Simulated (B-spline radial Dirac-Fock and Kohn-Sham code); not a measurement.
## Radiative decay of the L2 hole in Md

System: neutral mendelevium, configuration [Rn] 5f13 6d2 (not the ground configuration).

Method: independent-particle rates on relativistic LDA orbitals of the hole state (multipoles up to L = 3, Coulomb Auger matrix elements, transition energies from Dirac-Fock). Computed with an atomic code on a B-spline grid.

| line | multipole | energy (eV) | width (meV) | share (%) |
| --- | --- | --- | --- | --- |
| Lη | E1 | 19991.6 | 145 | 2.14 |
| L2-M3 | E2 | 21875.5 | 8.77 | 0.130 |
| Lβ1 | E1 | 22546.4 | 5030 | 74.5 |
| Lγ5 | E1 | 25408.1 | 41.0 | 0.607 |
| L2-N3 | E2 | 26009.4 | 2.84 | 0.0420 |
| Lγ1 | E1 | 26328.2 | 1220 | 18.1 |
| L2-N6 | E2 | – | 9.66 | 0.143 |
| L2-O1 | E1 | 26962.8 | 11.5 | 0.171 |
| Lγ6 | E1 | 27277.4 | 272 | 4.03 |
| L2-P1 | E1 | 27372.1 | 2.31 | 0.0342 |
| L2-P4 | E1 | 27438.5 | 2.72 | 0.0402 |

The listed lines hold 99.9 % of the radiative rate. A dash stands for an energy that rests on an unreliable hole state. The radiative width is 6.75 eV in the length form and 6.94 eV in the velocity form; the two differ because the transition energies are not eigenvalue differences of the potential that gave the orbitals.
